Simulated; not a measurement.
Born–Oppenheimer molecular dynamics of CH$_{6}$SZn (9 atoms, charge 0, multiplicity 1). It starts at the highest image of a converged band, a first-order saddle point between two minima.

Method: RKS B3LYP-D4/def2-SVP.

- ensemble: NVE (velocity Verlet)
- time step: 0.5 fs
- steps asked: 200
- starting velocities drawn for: 100 K
- seed: 11956

First frame:

```xyz
9
Properties=species:S:1:pos:R:3
Zn 0.132 -0.208 0.326
H 0.824 -0.174 1.927
C 0.107 -0.988 -1.465
H 0.062 0.610 2.014
S -1.163 1.625 1.519
H -0.885 -1.424 -1.666
H 0.296 -0.206 -2.218
H 0.867 -1.776 -1.573
H -0.241 2.542 1.137
```

Question: What does the run give?

Answer: All steps were run.

```yaml
steps_done: 200
time_covered: 100 fs
mean_temperature_over_the_second_half: 631 K
spread_of_the_potential_energy_over_the_second_half: 8.9 meV per atom
mean_potential_energy_of_the_second_half_above_the_start: -53.4 meV per atom
```

The conserved energy stayed within 0.11 meV per atom of its start (net change -0.065 meV per atom), so the integration is sound. The kinetic energy rose, since the run started high on the potential surface and went downhill. It ends in pieces (CH4Zn + H2S), so much of that is their flight and rotation, not heat. A run of 0.1 ps of so small a system gives no equilibrium averages. The orbitals stay closed-shell, which can raise the energy where a bond breaks towards radicals; this wasn't checked here.

Question: What happens to the structure?

Answer: Between its relaxed ends the band would form Zn1–S5, H2–H4 and break Zn1–H2, H4–S5. These pairs go: Zn1–S5 2.54 → 3.54 Å, H2–H4 1.10 → 3.57 Å, Zn1–H2 1.74 → 1.51 Å, H4–S5 1.67 → 1.36 Å. In the last frame they stand as before the step (other bonds may differ from the relaxed reactants and products). Also parted: Zn1–H4 1.88 → 3.69 Å. It ends as CH4Zn + H2S. Pairs count as bonded within 1.25 times the sum of covalent radii (0.12 Å more for H–H). This is one draw of velocities; another would differ in detail.

Question: How do temperature and energy run in time?

Answer: 
```
time (fs)  T (K)  potential energy less start (eV)  conserved less start (meV/atom)
      0.0    100                             0.000                             0.00
      8.0     31                             0.063                             0.06
     16.0    161                            -0.055                             0.02
     24.0    366                            -0.241                            -0.05
     32.0    449                            -0.316                            -0.07
     40.0    401                            -0.271                             0.08
     48.0    517                            -0.377                             0.03
     56.0    602                            -0.455                            -0.05
     64.0    548                            -0.405                             0.01
     72.0    566                            -0.420                             0.10
     80.0    666                            -0.512                             0.03
     88.0    738                            -0.578                            -0.04
     96.0    710                            -0.552                             0.03
```

The run took 3 min on 2 threads of AMD EPYC 9R45 96-Core Processor (Zen 5) (shared host), peak memory 0.21 GiB.
